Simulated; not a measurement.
U9+, 83 electrons, occupied as [Hg] 6p3 (the NIST ground configuration). Method: scalar-relativistic Kohn-Sham, PBEsol, spin-polarised, spherical densities, point nucleus; open shells are filled with parallel spins first (spin-orbit coupling, left out, can overturn this in heavy ions); computed with a radial shooting solver on a logarithmic mesh with Libxc functionals.

Unscreened Slater integrals over Kohn-Sham orbitals (eV). They are taken over the spin-up orbitals.

integral    value
F0(6p,6p)  15.837
F2(6p,6p)  8.7721
F0(6p,6s)  16.797
G1(6p,6s)  10.823
F0(6p,5d)  18.848
F2(6p,5d)  6.9926
G1(6p,5d)  2.1404
G3(6p,5d)  2.1015
F0(6p,5p)  19.317
F2(6p,5p)  6.2015
G0(6p,5p)  1.1389
G2(6p,5p)  1.5867
F0(6s,6s)  18.086
F0(6s,5d)  20.958
G2(6s,5d)  3.7875
F0(6s,5p)  21.575
G1(6s,5p)  2.0728
F0(5d,5d)  28.289
F2(5d,5d)  15.051
F4(5d,5d)  10.282
F0(5d,5p)  30.226
F2(5d,5p)  15.861
G1(5d,5p)  19.801
G3(5d,5p)  12.514
F0(5p,5p)  32.754
F2(5p,5p)  17.693

Derived for the open shells (J is the average intra-shell exchange parameter used in DFT+U). 6p: J = F2/5 = 1.754 eV.

Cost: the calculation behind this needed 0.35 s on one thread (processor not recorded).
